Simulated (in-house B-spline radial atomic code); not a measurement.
Ionisation energies along the 69-electron series, configuration [Xe] 4f14 5d1, as differences of self-consistent energies. Dirac energy differences include first-order Breit, QED and recoil terms. NIST's values go from ground level to ground level; the uncertainty of those that are theory runs from under 0.1 % in few-electron ions to several per cent in heavy many-electron ones. Computed with an all-electron radial atomic-structure program (B-spline basis): Dirac-Hartree-Fock, average of the configuration, finite nuclei.

For ions that NIST doesn't list, the configuration is carried over from the isoelectronic series.

| ion | configuration after | ionisation energy (eV) | IE/(q+1)² (eV) | Breit and QED recoil part (eV) | tabulated value (eV) | tabulated kind | computed minus tabulated (eV) |
| --- | --- | --- | --- | --- | --- | --- | --- |
| Np24+ | [Xe] 4f14 | 618.8 | 0.99009 | -0.26378 | 626 | tabulated theory | -7.2 |
| Pu25+ | [Xe] 4f14 | 660.0 | 0.97639 | -0.2915 | 668 | tabulated theory | -8.0 |
| Am26+ | [Xe] 4f14 | 702.4 | 0.96357 | -0.32077 | 711 | tabulated theory | -8.6 |
| Cm27+ | [Xe] 4f14 | 746.0 | 0.95154 | -0.35163 | 755 | tabulated theory | -9.0 |
| Bk28+ | [Xe] 4f14 | 790.7 | 0.94022 | -0.38415 | 800 | tabulated theory | -9.3 |
| Cf29+ | [Xe] 4f14 | ? | ? | ? | ? | tabulated theory | ? |
| Es30+ | [Xe] 4f14 | 883.6 | 0.9195 | -0.45428 | 895 | tabulated theory | -11.4 |
| Fm31+ | [Xe] 4f14 | 931.8 | 0.90999 | -0.49195 | 944 | tabulated theory | -12.2 |
| Md32+ | [Xe] 4f14 | 981.2 | 0.90099 | -0.53142 | 994 | tabulated theory | -12.8 |
| No33+ | [Xe] 4f14 | 1031.7 | 0.89245 | -0.57271 | 1045 | tabulated theory | -13.3 |
| Lr34+ | [Xe] 4f14 | ? | ? | ? | ? | tabulated theory | ? |
| Rf35+ | [Xe] 4f14 | 1136.1 | 0.87665 | -0.66093 | 1151 | tabulated theory | -14.9 |
| Db36+ | [Xe] 4f14 | 1190.1 | 0.86932 | -0.70793 | 1207 | tabulated theory | -16.9 |
| Sg37+ | [Xe] 4f14 | 1245.2 | 0.86234 | -0.7569 | 1263 | tabulated theory | -17.8 |
| Bh38+ | [Xe] 4f14 | 1301.5 | 0.85568 | -0.8079 | 1320 | tabulated theory | -18.5 |
| Hs39+ | [Xe] 4f14 | 1358.9 | 0.84932 | -0.86096 | 1379 | tabulated theory | -20.1 |
| Mt40+ | [Xe] 4f14 | 1417.5 | 0.84324 | -0.91615 | 1439 | tabulated theory | -21.5 |
| Ds41+ | [Xe] 4f14 | 1477.2 | 0.83742 | -0.97347 | 1500 | tabulated theory | -22.8 |
| Rg42+ | [Xe] 4f14 | 1538.1 | 0.83185 | -1.0329 | - | - | - |
| Cn43+ | [Xe] 4f14 | 1600.1 | 0.82652 | -1.0946 | - | - | - |
| Fl45+ | [Xe] 4f14 | 1727.7 | 0.81648 | -1.2246 | - | - | - |
| Mc46+ | [Xe] 4f14 | ? | ? | ? | - | - | - |
| Lv47+ | [Xe] 4f14 | 1859.8 | 0.80722 | -1.3636 | - | - | - |
| Ts48+ | [Xe] 4f14 | 1927.7 | 0.80286 | -1.4367 | - | - | - |
| Og49+ | [Xe] 4f14 | 1996.6 | 0.79865 | -1.5121 | - | - | - |

Fill in the row of Cf29+.

ionisation energy (eV): 836.6; IE/(q+1)² (eV): 0.92956; Breit and QED recoil part (eV): -0.41835; tabulated value (eV): 847; computed minus tabulated (eV): -10.4.

Fill in the row of Lr34+.

ionisation energy (eV): 1083.3; IE/(q+1)² (eV): 0.88435; Breit and QED recoil part (eV): -0.61587; tabulated value (eV): 1098; computed minus tabulated (eV): -14.7.

Fill in the row of Mc46+.

ionisation energy (eV): 1793.2; IE/(q+1)² (eV): 0.81176; Breit and QED recoil part (eV): -1.2929.

Where a p, d or f electron is removed, the computed value is a mean over both j, so part of the spin-orbit splitting enters the gap to the tabulated one, beside averaging over terms, missing correlation and the tabulated value's own uncertainty.

Timing: 50 timed runs behind this took 0.49 to 2.1 s of wall time each (median 1 s), on one thread (processor not recorded).
